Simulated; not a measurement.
Q: Valence configurations of Sg+ (all share [Rn]). Method: Dirac Kohn-Sham, PBE, spin-unpolarised, spherical densities, finite nucleus; open shells fill j = l - 1/2 first; Fermi nuclear charge, rms radius 5.97 fm (estimated from 0.836 A^(1/3) + 0.57 fm); computed with a radial shooting solver on a logarithmic mesh with Libxc functionals. Order these by energy: 5f13 6d4 7s2; 5f14 6d2 7s2 7p1; 5f14 6d4 7s1; 5f11 6d5 7s2 7p1; 5f12 6d5 7s0.5 7p1.5; 5f12 6d5 7s2; 5f12 6d5 7s1 7p1; 5f12 6d5 7s1.5 7p0.5; 5f11 6d5 7s1 7p2; 5f14 6d3 7s2.

A: From the lowest, in eV above it: 5f14 6d3 7s2 0.000; 5f14 6d4 7s1 1.750; 5f14 6d2 7s2 7p1 4.389; 5f13 6d4 7s2 25.645; 5f12 6d5 7s2 57.432; 5f12 6d5 7s1.5 7p0.5 60.390; 5f12 6d5 7s1 7p1 63.377; 5f12 6d5 7s0.5 7p1.5 66.392; 5f11 6d5 7s2 7p1 99.312; 5f11 6d5 7s1 7p2 105.81. NIST lists [Rn] 5f14 6d3 7s2 as the ground configuration; this level of theory agrees among the configurations tried. The energies are those of spherical spin-averaged densities, not of single terms.

Timing: 10 timed runs behind this took 0.19 to 0.21 s of wall time each (median 0.21 s), on one thread of Arm Neoverse V2. The hosts were shared, so the times are rough.
